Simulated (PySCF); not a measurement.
## Computed properties of Al(H)3(HOMe) (CH₇AlO), SMILES OC.[AlH3] (of its parts, which are bonded in the computed structure), neutral, multiplicity 1

Al(H)3(HOMe) (CH₇AlO), SMILES CO.[AlH3] (of its parts, which are bonded in the computed structure), neutral, multiplicity 1. Geometry optimised at B3LYP-D3(BJ)/def2-SVP. The values are those of a single conformer. All values are computed for the isolated molecule unless a solvent is named; none is compared with measurement here.

**Structure.** All 24 harmonic modes at B3LYP-D3(BJ)/def2-SVP (PySCF) are real, so it is a minimum.

**Vibrations.** The strongest infrared lines (harmonic, unscaled, degenerate partners summed) lie at 771 cm⁻¹ (464 km/mol, H 92 %), 783 cm⁻¹ (320 km/mol, H 94 %), 1853 cm⁻¹ (311 km/mol, H 96 %). The softest mode is at 74 cm⁻¹ and the zero-point energy is 46.4 kcal/mol.

**Electronic structure.** HF/def2-TZVPD (PySCF) places the frontier levels at -10.57 and 1.19 eV, a gap of 11.76 eV, and gives a dipole moment of 5.31 D and a mean polarisability of 49.4 bohr³.

**Excitations.** TDA-M06-2X/def2-SVPD (PySCF) has S1 at 6.04 eV (205 nm, f = 0.007, weak); the most intense of the 10 singlets computed lies at 7.85 eV (f = 0.09). T1 (TDA) is at 5.75 eV, 0.29 eV under S1. No vertical singlet excitation falls in the visible range (under 3.1 eV).

**NMR.** GIAO shifts at PBE0/pcSseg-1 (PySCF) (non-relativistic, atoms alike by connectivity averaged): ¹³C at 58.8 ppm against TMS; ¹H from 1.8 to 4.5 ppm against TMS.
